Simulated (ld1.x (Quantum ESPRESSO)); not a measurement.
Th (Z = 90): from the effect back to the setting (TM)

Base potential:

```json
{"Element": "Th", "Generator": "ld1.x (Quantum ESPRESSO) 7.5", "Type": "norm-conserving Troullier–Martins (Kleinman–Bylander form)", "Functional": "Wu–Cohen", "Relativity": "scalar-relativistic", "Frozen core": "[Xe] 4f14 5d10 6s2", "Valence charge": "10", "Reference configuration": "5f0 6p6 6d2 7s2 7p0", "Partial waves": "6p (bound): rc 3.20 bohr; 6d (bound): rc 4.20 bohr; 5f (bound, empty): rc 1.85 bohr; 7s (bound): rc 3.15 bohr", "Local potential": "the s channel", "Core correction": "Bessel-smoothed model core inside 1.65 bohr"}
```

Cutoffs, loose and tight: the cutoffs (Ry, on a coarse ladder) from which the occupation-weighted sum of valence levels, in a spherical-Bessel basis at the reference potential, stays within 10 and 1 mRy of its value at 400 Ry. They do not see the model core or the augmentation charge, which bear on the density cutoff. Test errors are all-electron minus pseudo excitation energies from the reference, over the configurations 5f0 6p6 6d2 7s1 7p0; 5f0 6p6 6d2 7s0 7p0; 5f0 6p6 6d1 7s0 7p0; 5f1 6p6 6d1 7s1 7p0; 5f0 6p6 6d2 7s0 7p2; 5f0 6p6 6d2 7s1 7p1; 5f1 6p6 6d1 7s2 7p0; variants that change the core or the reference have their own tests.

Only the f radius is moved (4 further runs of the sweep failed or gave no value and are left out):

| f radius (bohr) | cutoff, loose | cutoff, tight | bound ghosts | largest test error (meV) | median size of the test errors |
| --- | --- | --- | --- | --- | --- |
| 1.6 | 10 Ry | 18 Ry | none | -718 | 263.2 meV |
| 1.88 | 10 Ry | 18 Ry | none | -718 | 238.6 meV |
| 2.38 | 10 Ry | 18 Ry | none | -718 | 133.5 meV |
| 2.62 | 10 Ry | 18 Ry | none | -718 | 61.8 meV |
| 2.74 | 10 Ry | 18 Ry | none | -718 | 41.0 meV |

Q: One more run gave cutoff, loose: 10 Ry; cutoff, tight: 18 Ry; bound ghosts: none; largest test error (meV): -718; median size of the test errors: 175.6 meV. Which value of the f radius was used?

A: 2.24 bohr. The median size of the test errors moves one way along this sweep, from 263.2 meV at 1.6 to 41.0 meV at 2.74 bohr, which places the run between 1.88 and 2.38 bohr.

Time and hardware: 7 timed runs behind this needed 4.1 to 4.4 s of wall time each (median 4.2 s), on one thread (processor not recorded).
